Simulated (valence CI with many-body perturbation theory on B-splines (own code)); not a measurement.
# Pa59+: calculated level list

Method: configuration interaction combined with many-body perturbation theory (CI+MBPT): four valence electrons over a frozen Dirac-Fock core [Ar] 3d10, radial functions for each j: 11 s, 11 p, 10 d, 8 f, 5 g, 2 h, with the one-electron correlation potential Σ1 (screened to all orders), the two-electron term Σ2, the three-electron term Σ3, Breit, model QED; selected single and double excitations, second order for the rest, scaled by the run's own slope (own B-spline code, finite nucleus).

No measured spectrum was set against this ion. As an estimate, large intervals hold to a few tenths of a per cent, small ones and those within an open d or f shell to about a per cent. Among the levels kept, up to 430 cm⁻¹ of a level comes from second order outside the variational space, and about a tenth of that is noise between levels of different J, which matters for small intervals.

Levels 136 to 180 of 181, with energies above the lowest level, (4s^2 4p1/2^2) J=0. "Leading %" is the weight of the configuration and term that name the level; weights of strongly mixed levels are sums over their largest components and can fall short. In the jj column 3d3/2^4 stands for four electrons in 3d with j = 3/2. Lifetimes count E1, E2, E3, M1 and M2 decay at the calculated energies, and are blank where another channel may lead or the interval is too uncertain; long ones can be off by a factor of two.

```tsv
No.	Configuration	Term	J	E (eV)	Leading %	Lifetime	Leading jj
136	4s 4p2 4f	3P°	1	1253.6	14	171 fs	4s 4p1/2 4d3/2 4d5/2 (69 %)
137	4s 4p2 4f	3G°	3	1254.0	51	338 fs	4s 4p1/2 4p3/2 4f5/2 (70 %)
138	4s 4p 4d2	5D°	4	1254.5	19	381 fs	4s 4p1/2 4p3/2 4f5/2 (42 %)
139	4s 4p2 4f	3D°	2	1256.1	18	552 fs	4s 4p1/2 4p3/2 4f7/2 (64 %)
140	4s 4p2 4d	3D	1	1257.0	53	129 fs	4s 4p3/2^2 4d3/2 (95 %)
141	4s 4p2 4f	1G°	4	1257.5	24	679 fs	4s 4p1/2 4p3/2 4f7/2 (62 %)
142	4s 4p2 4f	3H°	6	1257.8	61	2.46 ps	4s 4p1/2 4p3/2 4f7/2 (98 %)
143	4s 4p2 4f	3F°	2	1260.4	62	276 fs	4s 4p1/2 4p3/2 4f5/2 (87 %)
144	4s 4p2 4f	3G°	5	1261.4	48	1.74 ps	4s 4p1/2 4p3/2 4f7/2 (65 %)
145	4s 4p2 4d	3P	0	1263.2	84	111 fs	4s 4p3/2^2 4d3/2 (87 %)
146	4s 4p2 4f	3F°	2	1263.2	33	323 fs	4s 4p1/2 4p3/2 4f5/2 (51 %)
147	4s 4p2 4f	3F°	4	1263.7	30	525 fs	4s 4p1/2 4p3/2 4f5/2 (41 %)
148	4s 4p2 4f	1F°	3	1264.8	45	1.15 ps	4s 4p1/2 4p3/2 4f7/2 (81 %)
149	4s 4p2 4d	3D	2	1265.2	50	139 fs	4s 4p3/2^2 4d3/2 (94 %)
150	4s 4p2 4f	3D°	1	1266.5	57	308 fs	4s 4p1/2 4p3/2 4f5/2 (83 %)
151	4s 4p2 4d	3F	3	1268.2	34	99.0 fs	4s 4p3/2^2 4d3/2 (96 %)
152	4s 4p2 4d	3D	1	1269.6	60	99.5 fs	4s 4p3/2^2 4d3/2 (96 %)
153	4s 4p2 4f	3D°	3	1270.6	41	253 fs	4s 4p1/2 4p3/2 4f5/2 (44 %)
154	4s 4p2 4f	1D°	2	1270.9	46	1.04 ps	4s 4p1/2 4p3/2 4f7/2 (83 %)
155	4s 4p2 4d	3F	2	1271.6	30	84.3 fs	4s 4p3/2^2 4d3/2 (93 %)
156	4s 4p2 4f	1P°	1	1273.8	45	1.25 ps	4s 4p1/2 4p3/2 4f7/2 (80 %)
157	4s 4p2 4f	1G°	4	1275.5	34	422 fs	4s 4p1/2 4p3/2 4f7/2 (76 %)
158	4s 4p2 4f	1H°	5	1276.3	34	418 fs	4s 4p1/2 4p3/2 4f7/2 (92 %)
159	4s 4p2 4f	3G°	3	1277.4	18	285 fs	4s 4p1/2 4p3/2 4f7/2 (43 %)
160	4s 4p2 4f	3F°	4	1277.6	36	289 fs	4s 4p1/2 4p3/2 4f7/2 (90 %)
161	4s 4p2 4f	3P°	2	1278.8	30	396 fs	4s 4p1/2 4p3/2 4f7/2 (74 %)
162	4s 4p2 4d	5F	5	1282.1	61	1.02 ps	4s 4p3/2^2 4d5/2 (99 %)
163	4s 4p2 4f	3F°	3	1282.3	24	292 fs	4s 4p1/2 4p3/2 4f7/2 (81 %)
164	4s 4p2 4d	3F	4	1284.7	53	709 fs	4s 4p3/2^2 4d5/2 (97 %)
165	4s 4p 4d2	5D°	4	1288.6	18	433 fs	4s 4p1/2 4d5/2^2 (71 %)
166	4s 4p 4d2	3D°	2	1292.1	16	535 fs	4s 4p1/2 4d5/2^2 (76 %)
167	4s 4p 4d2	5G°	5	1295.2	17	598 fs	4s 4p1/2 4d5/2^2 (77 %)
168	4s 4p 4d2	3F°	3	1300.3	22	530 fs	4s 4p1/2 4d5/2^2 (80 %)
169	4s 4p2 4d	3P	0	1300.9	61	432 fs	4s 4p3/2^2 4d5/2 (85 %)
170	4s 4p 4d2	3P°	0	1302.5	76	651 fs	4s 4p1/2 4d5/2^2 (97 %)
171	4s 4p2 4d	3P	1	1303.4	40	344 fs	4s 4p3/2^2 4d5/2 (97 %)
172	4s 4p2 4d	3D	3	1304.4	47	452 fs	4s 4p3/2^2 4d5/2 (96 %)
173	4s 4p 4d2	3F°	2	1306.0	23	567 fs	4s 4p1/2 4d5/2^2 (88 %)
174	4s 4p 4d2	3G°	4	1306.8	21	485 fs	4s 4p1/2 4d5/2^2 (80 %)
175	4s 4p 4d2	3P°	1	1307.9	29	506 fs	4s 4p1/2 4d5/2^2 (89 %)
176	4p2 4d2	3F	2	1308.3	40	3.35 ps	4p1/2^2 4d3/2^2 (98 %)
177	4s 4p 4d2	3D°	3	1309.9	26	392 fs	4s 4p1/2 4d5/2^2 (76 %)
178	4s 4p2 4d	3D	3	1312.8	72	246 fs	4s 4p3/2^2 4d5/2 (98 %)
179	4s 4p 4d2	3P°	1	1313.1	47	580 fs	4s 4p1/2 4d5/2^2 (94 %)
180	4s 4p2 4d	3F	4	1316.3	61	174 fs	4s 4p3/2^2 4d5/2 (98 %)
```

Where two levels of one J and parity lie close, their mixing, g and order are uncertain.

A run of the calculation behind this took 2.2 min (wall time) on one thread of Arm Neoverse V2. The host was shared with other jobs.
